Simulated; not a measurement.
Al, 13 electrons, occupied as [Ne] 3s2 3p1. Calculated with a radial shooting solver on a logarithmic mesh with Libxc functionals: scalar-relativistic Kohn-Sham, SOGGA, spin-unpolarised, spherical densities, finite nucleus; Fermi nuclear charge, rms radius 3.061 fm.

Local quantities along the radius. ELF = 1/(1 + alpha^2) is the electron localisation function; alpha = (tau - tau_W)/tau_unif compares the Pauli kinetic energy density with that of the uniform gas; -r V(r) is the screened charge that the Kohn-Sham potential presents (atomic units); 4 pi r^2 rho is in e/bohr; s = |grad rho|/(2 (3 pi^2)^(1/3) rho^(4/3)) is the reduced gradient. tau is taken from the large components.

r (bohr),ELF,alpha,-r V(r),4 pi r^2 rho,s
0.005001,1.000,0.008169,12.85,0.3970,0.4160
0.006461,1.000,0.008533,12.80,0.6363,0.4153
0.008345,1.000,0.009069,12.73,1.009,0.4174
0.01078,1.000,0.009844,12.65,1.576,0.4225
0.01393,1.000,0.01098,12.54,2.418,0.4311
0.01799,1.000,0.01266,12.40,3.623,0.4438
0.02324,1.000,0.01525,12.22,5.265,0.4619
0.02978,1.000,0.01927,12.00,7.285,0.4861
0.03846,0.999,0.02634,11.72,9.697,0.5206
0.04969,0.998,0.03951,11.37,12.11,0.5683
0.06418,0.996,0.06661,10.94,13.96,0.6344
0.08291,0.983,0.1296,10.43,14.56,0.7242
0.1071,0.920,0.2947,9.827,13.54,0.8360
0.1383,0.643,0.7458,9.132,11.28,0.9277
0.1787,0.269,1.648,8.333,9.118,0.8486
0.2308,0.209,1.943,7.454,8.625,0.5124
0.2982,0.446,1.116,6.569,10.18,0.3005
0.3852,0.746,0.5840,5.620,12.23,0.3427
0.4976,0.855,0.4123,4.666,12.44,0.4874
0.6427,0.860,0.4035,3.792,9.885,0.6984
0.8302,0.745,0.5843,3.039,5.896,1.016
1.072,0.296,1.542,2.391,2.706,1.398
1.385,0.068,3.699,1.823,1.334,1.131
1.775,0.294,1.549,1.544,1.179,0.5192
2.293,0.841,0.4346,1.268,1.196,0.6383
2.962,0.853,0.4149,1.005,0.9167,1.007
3.827,0.637,0.7553,0.7346,0.4875,1.584
4.943,0.243,1.766,0.4997,0.1818,2.520
6.385,0.049,4.421,0.3914,0.05013,4.183
8.248,0.008,11.48,0.2750,0.009870,7.958
10.65,0.001,37.03,0.1527,0.001207,18.20

On this mesh the ELF has minima near r = 0.20, 1.4 bohr, which separate the shells, and maxima near 0.57 (0.87), 2.6 (0.88).

Self-consistent cycle (total energy in hartree, residual of the potential): 1: -241.941152, 1e+00; 2: -242.048602, 8e-01; 3: -242.106256, 1e-01; 4: -242.107229, 1e-02; 5: -242.107242, 5e-03; 6: -242.107247, 1e-03; 7: -242.107246, 3e-05; 8: -242.107246, 3e-05; 9: -242.107246, 1e-06; 10: -242.107246, 8e-07; 11: -242.107246, 1e-08; 12: -242.107246, 6e-09; 13: -242.107246, 2e-09.

The calculation behind this needed 0.06 s of wall time on one thread (processor not recorded).
